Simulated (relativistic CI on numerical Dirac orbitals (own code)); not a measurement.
**Radial parameters of Md54+**

Computed by Dirac-Coulomb-Breit CI, separate exchange-only KLI orbitals for each configuration, model QED (radiative potential, 1s self-energy scaled to tabulated hydrogen-like ionisation energies), unscaled Slater integrals (own radial code, finite nucleus).

Slater integrals F^k, G^k are unscaled and averaged over j, outside the closed core [Ar] 3d10; ζ comes from projecting the Hamiltonian with its Breit term on Σ l·s of the shell.

- 4s2 4p6 4d10 4f: ζ(4f) = 60491 cm⁻¹; <r>(4f) = 0.2572, <r^2>(4f) = 0.07484 (bohr units).
- 4s2 4p6 4d9 4f2: ζ(4d) = 279380, F^2(4f,4f) = 415700, F^4(4f,4f) = 273380, F^6(4f,4f) = 200740, F^2(4d,4f) = 359950, F^4(4d,4f) = 233180, G^1(4d,4f) = 353230, G^3(4d,4f) = 248180, G^5(4d,4f) = 183750, ζ(4f) = 60121 cm⁻¹; <r>(4d) = 0.2797, <r^2>(4d) = 0.08966, <r>(4f) = 0.2575, <r^2>(4f) = 0.07503 (bohr units).
- 4s2 4p5 4d10 4f2: ζ(4p) = 2.4915e+06, F^2(4f,4f) = 415670, F^4(4f,4f) = 273360, F^6(4f,4f) = 200720, F^2(4p,4f) = 366530, G^2(4p,4f) = 283210, G^4(4p,4f) = 209620, ζ(4f) = 59960 cm⁻¹; <r>(4p) = 0.2764, <r^2>(4p) = 0.08703, <r>(4f) = 0.2575, <r^2>(4f) = 0.07504 (bohr units).

Averages of the first 10 configurations, taken without configuration mixing, which lowers the lowest level and can move excited configurations by several eV; other configurations of the list can lie among them:

```tsv
Configuration	Parity	States	Average energy above the lowest level (eV)
4s2 4p6 4d10 4f	odd	14	15.9
4s2 4p6 4d9 4f2	even	910	409.9
4s2 4p5 4d10 4f2	odd	546	924.1
4s2 4p6 4d10 5s	even	2	619.3
4s2 4p4 4d10 4f3	odd	5460	1833.9
4s2 4p6 4d10 5p	odd	6	837.4
4s 4p6 4d10 4f2	even	182	1433.0
4s2 4p6 4d9 4f 5s	odd	280	1008.5
4s2 4p6 4d8 4f2 5s	even	8190	1401.9
4s2 4p6 4d10 5d	even	10	1060.4
```

Cost: the calculation behind this took 1.5 s of wall time on one thread (processor not recorded).
